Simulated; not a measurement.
Species: Md40+. Configuration: [Kr] 4d10 4f14 5s1. Calculated with a radial shooting solver on a logarithmic mesh with Libxc functionals: Dirac Kohn-Sham, exchange-only PBE, spin-unpolarised, spherical densities, finite nucleus; Fermi nuclear charge, rms radius 5.89 fm (estimated from 0.836 A^(1/3) + 0.57 fm).

Spin-orbit splittings of the eigenvalues, e(l+1/2) - e(l-1/2), with zeta = 2 splitting/(2l+1) and mean radii in bohr:

\begin{tabular}{lrrrrr}
shell & occ. & splitting (eV) & zeta (eV) & <r> j=l-1/2 & <r> j=l+1/2 \\ \hline
2p & 6 & 6165 & 4110 & 0.03875 & 0.05027 \\
3p & 6 & 1462 & 974.5 & 0.1185 & 0.1390 \\
3d & 10 & 279.6 & 111.8 & 0.1191 & 0.1250 \\
4p & 6 & 410.7 & 273.8 & 0.2677 & 0.3045 \\
4d & 10 & 74.17 & 29.67 & 0.2960 & 0.3062 \\
4f & 14 & 21.50 & 6.144 & 0.2844 & 0.2890 \\
\end{tabular}

The calculation behind this needed 0.15 s on one thread (processor not recorded).
